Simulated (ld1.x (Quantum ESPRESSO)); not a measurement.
Scattering properties, RRKJ potential for manganese

ld1.x (Quantum ESPRESSO) 7.5 input, shortened:

```
&input
   title='Mn', zed=25., rel=1, dft='PBESOL', iswitch=3,
   config='[Ar] 3d6 4s1 4p0'
 /
 &inputp
   pseudotype=2, tm=.false., rho0=0.02, lloc=2,
   nlcc=.false.
 /
3
4S  1  0   1.00   0.00  2.90  2.90  0.0
4P  2  1   0.00   0.00  2.40  2.40  0.0
3D  3  2   6.00   0.00  2.05  2.05  0.0
 &test
   configts(1)='3d6 4s1 4p0'
 /
```

The phase is arctan(r·u′/u) with u = r·R(r), unwrapped; energies in Ry, scanned from -2 to 5 Ry. A pole is an energy at which the radial function vanishes at the test radius. The pseudo phase is shifted by a multiple of π to meet the all-electron one at the reference energy, and phase errors are pseudo minus all-electron; the curves can meet again beyond the range given. Levels narrower than the energy grid can be missing from the lists of poles.

Task: For each channel, where are the poles, and over which energies does the pseudopotential scatter like the atom?

Result:

| channel | radius (bohr) | reference energy (Ry) | poles, all-electron | poles, pseudo | unbroken range about the reference energy with phases within 0.05 rad | phase error 1 Ry above the reference energy (rad) |
| --- | --- | --- | --- | --- | --- | --- |
| s | 3.16 | -0.30 | 0.71 | 0.67, 3.76 | below 1.5 | -0.010 |
| p | 3.16 | -0.07 | 1.46 | -1.41, 1.47 | -1.4 to 3.2 | +0.002 |
| d | 3.16 | -0.25 | -0.16, 2.85 | -0.16, 3.33 | below 0.6 | +0.084 |

Note: ghost states, extra bound levels that the all-electron valence spectrum of the same l lacks: s at -54.2 eV, p at -19.1 eV. A true bound ghost makes a file unfit for plane-wave use.

Phases in the p channel:

| E (Ry) | all-electron | pseudo |
| --- | --- | --- |
| -2.00 | 1.329 | 4.466 |
| -1.52 | 1.286 | 4.409 |
| -1.04 | 1.213 | 1.218 |
| -0.56 | 1.050 | 1.052 |
| -0.08 | 0.448 | 0.448 |
| 0.40 | -0.995 | -0.993 |
| 0.88 | -1.409 | -1.407 |
| 1.36 | -1.550 | -1.549 |
| 1.84 | -1.635 | -1.635 |
| 2.32 | -1.713 | -1.716 |
| 2.80 | -1.818 | -1.831 |
| 3.28 | -2.045 | -2.112 |
| 3.76 | -2.978 | -3.403 |
| 4.24 | -4.187 | -4.323 |
| 4.72 | -4.468 | -4.526 |

Cost: the run behind this needed 7.2 s of wall time on one thread (processor not recorded).
